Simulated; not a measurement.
The neptunium ion Np12+, 81 electrons, occupied as [Hg] 6p1.

All-electron calculation, scalar-relativistic Kohn-Sham, PBE, spin-polarised, spherical densities, finite nucleus; open shells are filled with parallel spins first (spin-orbit coupling, left out, can overturn this in heavy ions); Fermi nuclear charge, rms radius 5.7436 fm. Program: a radial shooting solver on a logarithmic mesh with Libxc functionals.

Energy parts (hartree):
part                       energy
total                 -28712.7753
kinetic                33880.8365
electron-nucleus      -72206.8346
Hartree                10087.1088
exchange-correlation    -473.8861

Orbitals (lengths in bohr, moments of r in powers of bohr; r(max) is where P^2 peaks):
| orbital | occ. | eigenvalue (hartree) | <1/r> | <r^4> | r(max) | <r^2> |
|---|---|---|---|---|---|---|
| 1s up | 1 | -4381.163 | 125.0 | 1.850e-07 | 0.007973 | 0.0002540 |
| 1s down | 1 | -4381.161 | 125.0 | 1.850e-07 | 0.007972 | 0.0002540 |
| 2s up | 1 | -828.4597 | 29.47 | 0.00002521 | 0.04752 | 0.003789 |
| 2s down | 1 | -828.4584 | 29.47 | 0.00002521 | 0.04752 | 0.003789 |
| 2p up | 3 | -687.4186 | 24.49 | 0.00002317 | 0.04071 | 0.003405 |
| 2p down | 3 | -687.4166 | 24.49 | 0.00002317 | 0.04071 | 0.003405 |
| 3s up | 1 | -215.2770 | 10.86 | 0.0008879 | 0.1346 | 0.02426 |
| 3s down | 1 | -215.2753 | 10.86 | 0.0008879 | 0.1346 | 0.02426 |
| 3p up | 3 | -176.2029 | 9.459 | 0.001066 | 0.1375 | 0.02611 |
| 3p down | 3 | -176.2011 | 9.459 | 0.001066 | 0.1375 | 0.02611 |
| 3d up | 5 | -142.7431 | 8.765 | 0.0008243 | 0.1125 | 0.02176 |
| 3d down | 5 | -142.7414 | 8.765 | 0.0008243 | 0.1125 | 0.02176 |
| 4s up | 1 | -60.46020 | 4.745 | 0.01781 | 0.2994 | 0.1116 |
| 4s down | 1 | -60.45755 | 4.745 | 0.01780 | 0.2994 | 0.1116 |
| 4p up | 3 | -47.68353 | 4.166 | 0.02480 | 0.3203 | 0.1305 |
| 4p down | 3 | -47.68075 | 4.166 | 0.02480 | 0.3203 | 0.1305 |
| 4d up | 5 | -34.98343 | 3.765 | 0.03101 | 0.3232 | 0.1421 |
| 4d down | 5 | -34.98038 | 3.765 | 0.03100 | 0.3232 | 0.1421 |
| 4f up | 7 | -21.60577 | 3.425 | 0.03478 | 0.2800 | 0.1402 |
| 4f down | 7 | -21.60262 | 3.426 | 0.03477 | 0.2800 | 0.1402 |
| 5s up | 1 | -18.82957 | 2.163 | 0.3065 | 0.6189 | 0.4694 |
| 5s down | 1 | -18.82239 | 2.163 | 0.3062 | 0.6190 | 0.4693 |
| 5p up | 3 | -14.79754 | 1.876 | 0.4886 | 0.6862 | 0.5892 |
| 5p down | 3 | -14.78957 | 1.877 | 0.4870 | 0.6863 | 0.5884 |
| 5d up | 5 | -10.54156 | 1.593 | 0.8792 | 0.7679 | 0.7780 |
| 5d down | 5 | -10.52879 | 1.595 | 0.8713 | 0.7677 | 0.7750 |
| 5f up | 0 | -6.45300 | 1.225 | 2.380 | 0.9222 | 1.243 |
| 5f down | 0 | -6.42542 | 1.231 | 2.339 | 0.9189 | 1.232 |
| 6s up | 1 | -7.84772 | 1.055 | 4.340 | 1.235 | 1.794 |
| 6s down | 1 | -7.79878 | 1.058 | 4.324 | 1.232 | 1.789 |
| 6p up | 1 | -6.53751 | 0.9220 | 7.079 | 1.398 | 2.290 |
| 6p down | 0 | -6.48430 | 0.9221 | 7.092 | 1.396 | 2.291 |
| 7s up | 0 | -4.35205 | 0.6193 | 35.69 | 2.215 | 5.212 |
| 7s down | 0 | -4.31202 | 0.6205 | 35.69 | 2.210 | 5.207 |

The highest occupied level is 6p up at -177.89 eV. The electron density at the nucleus is 7.468e+06 e/bohr^3 (large components only). Summed over all electrons, <r^2> = 22.95 bohr^2, which gives a Langevin (diamagnetic) susceptibility term of -18.2 x 10^-6 cm^3/mol. The density falls to 0.001 e/bohr^3 at r = 2.53 bohr. Spin moment in Bohr magnetons: 1. The spin density at the nucleus is -18.25 e/bohr^3 (1s -2.82, 2s 0.96, 3s 1.02, 4s 0.52, 5s 0.19, 6s -18.11).

The run behind this took 0.27 s (wall time) on one thread (processor not recorded).
